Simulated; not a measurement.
Results of a calculation; reference values are marked as such.
All-electron atom: Nb IV in [Kr] 4d1.5 5d0.5 (fractional occupations, a model configuration).

Code: a radial shooting solver on a logarithmic mesh with Libxc functionals. Model: Dirac Kohn-Sham, exchange-only B88, spin-unpolarised, spherical densities, point nucleus; open shells fill j = l - 1/2 first.

Energy parts (hartree):
part                   energy
total             -3816.71996
kinetic            3952.92584
electron-nucleus  -9172.52011
Hartree            1519.30880
exchange           -116.43450

Orbitals (lengths in bohr, moments of r in powers of bohr; <r^-3> diverges for s and p1/2; r(90%) holds 90 % of the orbital's charge):
orbital  occ.  eigenvalue (hartree)      <r>  r(90%)  <r^-3>     <r^2>
1s1/2       2             -692.2669  0.03609  0.0646       -  0.001757
2s1/2       2             -97.89336   0.1577   0.244       -   0.02938
2p1/2       2             -89.95116   0.1346   0.220       -   0.02223
2p3/2       4             -86.42926   0.1391   0.226    2212   0.02361
3s1/2       2             -17.35957   0.4431   0.656       -    0.2252
3p1/2       2             -14.37037   0.4386   0.664       -    0.2243
3p3/2       4             -13.79959   0.4491   0.680   362.9    0.2350
3d3/2       4              -8.51943   0.4308   0.691   52.25    0.2239
3d5/2       6              -8.41311   0.4343   0.696   49.92    0.2275
4s1/2       2              -3.35003    1.142    1.66       -     1.477
4p1/2       2              -2.50827    1.247    1.84       -     1.774
4p3/2       4              -2.42617    1.274    1.88   52.39     1.853
4d3/2     1.5              -1.19386    1.679    2.58   4.522     3.299
4d5/2       0              -1.18488    1.690    2.60   4.315     3.343
5s1/2       0              -0.97897    2.779    3.97       -     8.643
5p1/2       0              -0.77589    3.192    4.58       -     11.42
5p3/2       0              -0.76245    3.246    4.65   8.629     11.81
5d3/2     0.5              -0.48722    4.417    6.34  0.8272     21.95
5d5/2       0              -0.48557    4.433    6.36  0.7959     22.11

The highest occupied level is 5d3/2 at -13.258 eV. The configuration is held as typed, so some empty levels lie below it. The density falls to 0.001 e/bohr^3 at r = 3.77 bohr. Summed over all electrons, <r^2> = 34.14 bohr^2, which gives a Langevin (diamagnetic) susceptibility term of -27 x 10^-6 cm^3/mol.

The run behind this took 0.13 s of wall time on one thread (processor not recorded).
